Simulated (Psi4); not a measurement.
AuCl (SMILES [Cl][Au]), singlet, geometry from GFN2-xTB (such geometries of metal compounds can be far from the true shape) (core potentials on Au).

Input for Psi4:
```
memory 2 GB

molecule {
0 1
Au   -0.00000000   -0.00000000   -0.39614556
Cl    0.00000000    0.00000000    1.84091171
}

set {
  basis def2-svpd
}

energy('pbe')
print_variables()
```

Q: What is the computed nuclear repulsion energy (PBE/def2-SVPD (Psi4))?

A: 76.4058 Eh

Q: What total energy does PBE/def2-SVPD give?

A: -595.6537 Eh
